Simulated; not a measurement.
Calculated with an electronic-structure code (gas phase, PBE0-D4/def2-TZVP geometries, no zero-point term in ΔE). CBS: MP2 limit from def2 TZ/QZ plus the TZ coupled-cluster correction, frozen cores. This one scheme is used for every species. def2 core potentials past Kr. For In, Se outer-core shells are correlated without core-valence functions, which leaves a few kJ/mol of doubt a bond. Scalar relativity is left out up to krypton. One conformer a species, not always the lowest.

Consider the ligand exchange at the In–C bond: `O=[C]([SeH])[InH][OH]` + HCl → `[OH][InH][Cl]` + `O=C[SeH]`.

```tsv
species	CCSD(T)/CBS(def2) energy (Eh)
`O=[C]([SeH])[InH][OH]`	-2780.70721
HCl	-460.38127
`[OH][InH][Cl]`	-726.02900
`O=C[SeH]`	-2515.10866
```

(1) Work out ΔE.

Largest T1 diagnostic among the species: 0.017.

## Answers

(1) ΔE = (-726.02900) + (-2515.10866) − (-2780.70721) − (-460.38127) = -0.04918 Eh = -30.9 kcal/mol.

The D4 term adds +1.3 kcal/mol with B3LYP and +0.7 kcal/mol with PBE0; it sums over pairs of atoms, weighted by their polarisabilities, and B3LYP, whose exchange is more repulsive, gets the larger term. Leaving LDA and LC-ωPBE aside and taking each functional with its dispersion term where it has one, the values, not all of them listed here, spread over 5.7 kcal/mol, from BHLYP-D4 to BLYP-D4. LDA lies +1.2 kcal/mol from PBE without D4.

B3LYP here is the variant with VWN-RPA as its local correlation; programs differ in this.

Wall-clock times of runs on species here (2 to 8 atoms): PBE0-D4/def2-TZVP relaxation (4 runs), 0.65 s to 3 min each; PBE0-D4/def2-TZVP vibrational analysis (4 runs), 1.5 s to 6.2 min each. They ran on 2 to 4 threads of AMD EPYC 7571 or Arm Neoverse N1 (where recorded). Some hosts were shared with other jobs. The program was a development build.
